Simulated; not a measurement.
Species: Ca16+. Configuration: [He] 2s2 (the NIST ground configuration).

Calculated with a radial shooting solver on a logarithmic mesh with Libxc functionals: scalar-relativistic Kohn-Sham, SCAN, spin-unpolarised, spherical densities, finite nucleus; meta-GGA in the generalised Kohn-Sham scheme; Fermi nuclear charge, rms radius 3.4776 fm.

Energy parts (hartree):
total: -472.01816
kinetic: 476.66466
electron-nucleus: -978.63583
Hartree: 45.91208
exchange-correlation: -15.95907

Orbitals (lengths in bohr, moments of r in powers of bohr; <r^-3> diverges for s and p1/2; r(max) is where P^2 peaks; r(90%) holds 90 % of the orbital's charge):
| orbital | occ. | eigenvalue (hartree) | r(max) | r(90%) | <1/r> | <r^-3> |
|---|---|---|---|---|---|---|
| 1s | 2 | -176.9647 | 0.05016 | 0.136 | 19.86 | - |
| 2s | 2 | -38.83384 | 0.2778 | 0.493 | 4.610 | - |

The highest occupied level is 2s at -1056.7 eV. The electron density at the nucleus is 6321 e/bohr^3 (large components only). For comparison, the ionisation energy in NIST's Atomic Spectra Database is 1086.8 eV (semi-empirical). In exact Kohn-Sham theory the highest level is minus the ionisation energy, but local and semilocal functionals leave it too shallow, through self-interaction and a potential that decays too fast; potentials with the right tail come closer.

Empty levels of this run are not shown, since the potential may be unsettled where no density lies.

Run time: the run behind this took 0.06 s (wall time) on one thread (processor not recorded).
